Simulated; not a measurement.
Reactions of C$_{4}$H$_{10}$S (`CCCSC`).

Computed with an electronic-structure code on PBE0-D4/def2-TZVP structures; ΔE is electronic, products minus reactants. CCSD(T)/CBS adds triple-zeta CCSD(T) − MP2 to the extrapolated MP2 energy (def2 sets, frozen cores). This one scheme is used for every species. DFT in def2-TZVPP. Triplets are unrestricted, without spin–orbit coupling. def2 core potentials past Kr. For Sn outer-core shells are correlated without core-valence functions, which leaves a few kJ/mol of doubt a bond. One conformer a species, not always the lowest.

```json
{"reaction": "`CCCSC` + `[OH][SnH]([Cl])[Cl]` → `C[O][SnH]([Cl])[Cl]` + `CCCS`", "B2PLYP (kJ/mol)": "48", "HF/CBS(def2) (kJ/mol)": "40", "ωB97X-V (kJ/mol)": "48", "ωB97M-V (kJ/mol)": "51", "CCSD(T)/CBS(def2) (kJ/mol)": "51"}
{"reaction": "`CCCSC` → `CCSCC`", "B2PLYP (kJ/mol)": "-2", "HF/CBS(def2) (kJ/mol)": "-1", "ωB97X-V (kJ/mol)": "-1", "ωB97M-V (kJ/mol)": "-1", "CCSD(T)/CBS(def2) (kJ/mol)": "-2"}
{"reaction": "`CCCSC` + `SBS` → `CSBS` + `CCCS`", "B2PLYP (kJ/mol)": "2", "HF/CBS(def2) (kJ/mol)": "1", "ωB97X-V (kJ/mol)": "4", "ωB97M-V (kJ/mol)": "4", "CCSD(T)/CBS(def2) (kJ/mol)": "4"}
{"reaction": "`CCCSC` → `CCCCS`", "B2PLYP (kJ/mol)": "-5", "HF/CBS(def2) (kJ/mol)": "-12", "ωB97X-V (kJ/mol)": "-4", "ωB97M-V (kJ/mol)": "-4", "CCSD(T)/CBS(def2) (kJ/mol)": "-5"}
{"reaction": "`CCCSC` + ethanol → `CCCOCC` + CH₃SH", "B2PLYP (kJ/mol)": "27", "HF/CBS(def2) (kJ/mol)": "14", "ωB97X-V (kJ/mol)": "26", "ωB97M-V (kJ/mol)": "29", "CCSD(T)/CBS(def2) (kJ/mol)": "32"}
{"reaction": "`CCCSC` → `CCSC` + `[CH2]` (triplet)", "B2PLYP (kJ/mol)": "424", "HF/CBS(def2) (kJ/mol)": "285", "ωB97X-V (kJ/mol)": "446", "ωB97M-V (kJ/mol)": "438", "CCSD(T)/CBS(def2) (kJ/mol)": "436"}
{"reaction": "`CCCSC` + silanol → `CCO[SiH3]` + `CSC`", "B2PLYP (kJ/mol)": "37", "HF/CBS(def2) (kJ/mol)": "24", "ωB97X-V (kJ/mol)": "38", "ωB97M-V (kJ/mol)": "41", "CCSD(T)/CBS(def2) (kJ/mol)": "46"}
{"reaction": "`CCCSC` → `CSC(C)C`", "B2PLYP (kJ/mol)": "-2", "HF/CBS(def2) (kJ/mol)": "0", "ωB97X-V (kJ/mol)": "-3", "ωB97M-V (kJ/mol)": "-3", "CCSD(T)/CBS(def2) (kJ/mol)": "-4"}
{"reaction": "`CCCSC` + H₂S → `CSCS` + ethane", "B2PLYP (kJ/mol)": "7", "HF/CBS(def2) (kJ/mol)": "10", "ωB97X-V (kJ/mol)": "11", "ωB97M-V (kJ/mol)": "11", "CCSD(T)/CBS(def2) (kJ/mol)": "12"}
{"reaction": "`CCCSC` → `CCC(C)S`", "B2PLYP (kJ/mol)": "-9", "HF/CBS(def2) (kJ/mol)": "-8", "ωB97X-V (kJ/mol)": "-9", "ωB97M-V (kJ/mol)": "-10", "CCSD(T)/CBS(def2) (kJ/mol)": "-12"}
```

Largest T1 diagnostic: 0.014, for `SBS`.

Wall times of runs on species here (3 to 18 atoms): PBE0-D4/def2-TZVPP single point (21 runs), 0.25 to 6 s each on 2 to 4 threads, plus one NVIDIA H100 GPU for one of the runs; B97M-V/def2-TZVPP single point (19 runs), 0.55 to 16 s each on 2 to 4 threads; PBE0-D4/def2-TZVP relaxation (21 runs), 0.6 s to 2.7 min each on 2 to 4 threads, plus one NVIDIA H100 GPU for one of the runs; PBE0-D4/def2-TZVP vibrational analysis (18 runs), 1.9 s to 4.7 min each on 2 to 4 threads. They ran on various AMD EPYC, Arm Neoverse and Intel Xeon processors (where recorded). Some hosts and some GPUs were shared, so the times are rough. The program was a development build.
